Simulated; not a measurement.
Reaction (ligand exchange at a Zn–O bond): `C[O][Zn][O][SiH3]` + NH₃ → `C[O][Zn][NH2]` + `O[SiH3]`

Computed with an electronic-structure code on PBE0-D4/def2-TZVP structures; ΔE is electronic, products minus reactants. CCSD(T)/CBS is the MP2 limit (def2-TZVPP, def2-QZVPP) plus CCSD(T) − MP2 in def2-TZVPP, frozen cores. This one scheme is used for every species. Functionals use def2-TZVPP. HSE06 is defined as in plane-wave codes. Scalar relativity is left out up to krypton. One conformer a species, not always the lowest.

`C[O][Zn][O][SiH3]`:

Cartesian coordinates in Å:
```
C -2.475 1.093 -1.003
O -2.097 0.358 0.130
Zn -0.447 -0.028 0.604
O 1.124 -0.459 1.255
Si 2.571 -1.067 0.840
H -2.165 0.615 -1.942
H -2.077 2.116 -0.998
H -3.567 1.165 -1.016
H 3.303 -1.478 2.068
H 3.395 -0.058 0.114
H 2.436 -2.257 -0.051
```

NH₃:

Cartesian coordinates in Å:
```
N 0.124 0.235 -0.094
H -0.538 0.428 0.648
H -0.385 -0.240 -0.829
H 0.799 -0.424 0.274
```

`C[O][Zn][NH2]`:

Z-matrix (Å, degrees):
```
C
O 1 1.398
H 1 1.099 2 112.9
H 1 1.096 2 108.8 3 -118.9
H 1 1.099 2 112.9 3 122.3
Zn 2 1.768 1 126.2 3 -61.1
N 6 1.810 2 171.6 1 -180.0
H 7 1.011 6 116.0 2 -115.9
H 7 1.011 6 116.0 2 116.1
```

`O[SiH3]`:

Cartesian coordinates in Å:
```
O -1.189 -0.346 0.331
Si 0.268 0.209 -0.201
H -1.190 -1.035 0.995
H 1.071 0.796 0.907
H -0.037 1.251 -1.208
H 1.076 -0.876 -0.825
```

Task: Is it downhill or uphill in electronic energy at CCSD(T)/CBS, and by how much? (An estimate is asked.)

Result: Computed: Uphill: ΔE = +46.3 kJ/mol.

Task: What do these levels give: r2SCAN-D4, PBE0-D4, CAM-B3LYP-D4, HSE06, MP2/def2-TZVPP, CCSD(T)/def2-TZVPP? (Estimate.)

Result: The calculation gave: r2SCAN-D4 41.3, PBE0-D4 39.8, CAM-B3LYP-D4 43.7, HSE06 38.3, MP2/def2-TZVPP 43.6, CCSD(T)/def2-TZVPP 46.1 kJ/mol.

Largest T1 diagnostic among the species: 0.016.

From BLYP to BHLYP (50 % exact exchange), in def2-TZVPP and without D4, ΔE moves by +10.1 kJ/mol. At CCSD(T), def2-SVP lies +20.9 kJ/mol from the extrapolated value and def2-TZVPP −0.2 kJ/mol. In def2-TZVPP, CCSD(T) changes the Hartree–Fock value by −12.9 kJ/mol (the triples alone add −1.7 kJ/mol) and MP2 changes it by −15.4 kJ/mol.

Wall times of runs on species here (4 to 11 atoms): CCSD(T)/def2-SVP single point (2 runs), 0.4 to 0.51 s each on 2 threads; B3LYP-D4/def2-TZVPP single point (4 runs), 0.83 to 2.8 s each on 2 to 4 threads, plus one NVIDIA H100 GPU for one of the runs; MP2/def2-QZVPP single point, 4.3 s on 2 threads; PBE0-D4/def2-TZVP vibrational analysis (4 runs), 7.5 to 61 s each on 2 to 4 threads, plus one NVIDIA H100 GPU for one of the runs. They ran on AMD EPYC 7R13 or AMD EPYC 9R45 (where recorded). Some hosts and some GPUs were shared with other jobs. The program was a development build.
